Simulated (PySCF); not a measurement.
Compound: In(THF)H3, C₄H₁₁InO.
SMILES: `[H][In]([H])([H])<-[O]1CCCC1`

The closed-shell ground state was solved at several levels (PySCF, density fitting, gas phase). One conformer (not necessarily the lowest) at the PBE0-D3(BJ)/def2-SVP geometry, without solvent, vibrations or thermal averaging. Atoms past krypton carry effective core potentials; spin–orbit coupling is left out.

| level | basis functions | total energy (Eh) | HOMO (eV) | LUMO (eV) | gap (eV) | dipole (D) |
| --- | --- | --- | --- | --- | --- | --- |
| KT2/pcSseg-1 (def2-TZVP on In) | 190 | -429.3205 | -6.21 | -1.18 | 5.03 | 4.06 |
| CAM-B3LYP/def2-SVPD | 223 | -424.0571 | -8.68 | 0.52 | 9.20 | 4.20 |

Question: Estimate the row for PBE0/pcSseg-1 (def2-TZVP on In), a basis of 190 functions; the other rows only guide the guess.

Answer: Total energy -424.0573 Eh, HOMO -7.32 eV, LUMO -0.28 eV, gap 7.04 eV, dipole 4.16 D.

Question: Over all these levels, which gives the widest orbital gap and which the narrowest?

Answer: CAM-B3LYP/def2-SVPD (range-separated hybrid) has the widest, 9.20 eV, and KT2/pcSseg-1 (def2-TZVP on In) (GGA) the narrowest, 5.03 eV. Functional and basis both differ between the two, so the spread mixes both effects.

Question: How far do the dipole and the HOMO energy spread over the levels?

Answer: The dipole runs from 4.06 to 4.20 D (mean 4.14 D) and the HOMO from -8.68 to -6.21 eV.

Wall time of the runs with 17 atoms in the input: PBE0/pcSseg-1 In:def2-TZVP NMR shielding, 33 s; KT2/pcSseg-1 In:def2-TZVP NMR shielding, 40 s; TDDFT CAM-B3LYP/def2-SVPD, 66 s. They ran on one thread of Arm Neoverse V1. This isn't a like-for-like benchmark. The hosts were shared with other jobs, which can slow a run.
